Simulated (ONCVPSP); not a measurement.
## Pseudopotential generation for S (Z = 16): ONCV, PBEsol, scalar-relativistic.

```
Element                 : sulfur
Generator               : ONCVPSP 4.0.1
Type                    : optimised norm-conserving Vanderbilt (ONCV)
Functional              : PBEsol
Relativity              : scalar-relativistic
Frozen core             : [Ne]
Valence charge          : 6
Reference configuration : 3s2 3p4
Partial waves           : 3s: rc 1.05 bohr, ncon 4, nbas 9, qcut 6.7 1/bohr, 2 projectors, debl 2.4 Ha; 3p: rc 1.35 bohr, ncon 5, nbas 10, qcut 7.3 1/bohr, 2 projectors, debl 2.8 Ha; d scattering state at 0.23 Ha: rc 1.20 bohr, ncon 4, nbas 7, qcut 6.8 1/bohr, 2 projectors, debl 4 Ha
Local potential         : polynomial inside 0.95 bohr (lpopt 5, dvloc0 4 Ha)
Core correction         : Teter function, parameters optimised by the program
```

(1) Does the generator finish with these settings?

Answers

(1) No. ONCVPSP 4.0.1 stopped with "optimize: ERROR ps0norm > uunorm, code will stop": the continuity conditions at rc already need more norm inside rc than the all-electron wave has, so norm conservation cannot be met. It happened in the s channel.

The ONCVPSP run behind this lasted 0.29 s of wall time on one thread (processor not recorded). The command was `oncvpsp.x < S.dat > S.out`.
